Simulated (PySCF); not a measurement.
**Magnetisability: `[H][Cu]<-[n]1ccccc1`, C$_{5}$H$_{6}$CuN**

Geometry:
| atom | x (Å) | y (Å) | z (Å) |
| --- | --- | --- | --- |
| Cu1 | -0.011 | 0.010 | -2.839 |
| N2 | -0.004 | 0.003 | -0.951 |
| C3 | 0.775 | -0.846 | -0.262 |
| C4 | 0.808 | -0.880 | 1.118 |
| C5 | 0.007 | -0.006 | 1.839 |
| C6 | -0.800 | 0.873 | 1.130 |
| C7 | -0.777 | 0.848 | -0.250 |
| H8 | 1.391 | -1.518 | -0.842 |
| H9 | 1.454 | -1.584 | 1.619 |
| H10 | 0.011 | -0.009 | 2.918 |
| H11 | -1.442 | 1.573 | 1.641 |
| H12 | -1.397 | 1.523 | -0.822 |
| H13 | -0.015 | 0.012 | -4.297 |

Method: PySCF, GIAO B3LYP/def2-SVP (def2-TZVP on Cu) magnetisability, rotational g tensor and spin-rotation constants, non-relativistic, gas phase. Geometry: GFN2-xTB.

(1) What are the magnetisability and the molar susceptibility?

(2) Split it along the inertial axes a, b, c into diamagnetic and paramagnetic parts about the centre of mass, with the quadrupole moment.

(3) And the rotational g tensor?

## Answers

(1) Isotropic -1198 × 10⁻³⁰ J/T², or -72.1 × 10⁻⁶ cm³/mol; principal values -1820, -936, -837 × 10⁻³⁰ J/T², anisotropy 938 × 10⁻³⁰ J/T² (root of half the summed squared differences of the principal values). The susceptibility is in cgs units.

(2) 
```tsv
axis	χ (10⁻⁶ cm³/mol)	diamagnetic (10⁻⁶ cm³/mol)	paramagnetic (10⁻⁶ cm³/mol)	summed x² of all electrons (Å²)	quadrupole Θ (D Å)
a	-56.4	-298.1	241.7	259.8	-10.04
b	-50.4	-1148.1	1097.7	59.4	+12.04
c	-109.6	-1354.0	1244.4	10.9	-2.00
```
Anisotropies 2χaa − χbb − χcc = +47.3 and 2χbb − χaa − χcc = +65.2 × 10⁻⁶ cm³/mol. Θ is traceless in Buckingham's convention.

(3) 
| axis | rotational constant (GHz) | g | nuclear part | electronic part |
| --- | --- | --- | --- | --- |
| a | 6.0571 | -0.0782 | 0.6096 | -0.6877 |
| b | 1.0726 | -0.0234 | 0.5297 | -0.5531 |
| c | 0.9112 | +0.0090 | 0.5417 | -0.5327 |

Asymmetric top; isotopes 12C, 63Cu, 1H, 14N; no vibrational averaging.

Timing: the PySCF run behind this (13 atoms in its input) needed 49 s of wall time on one thread of Arm Neoverse N1, with a peak memory of 1.1 GiB. The host was shared with other jobs, which can slow a run.
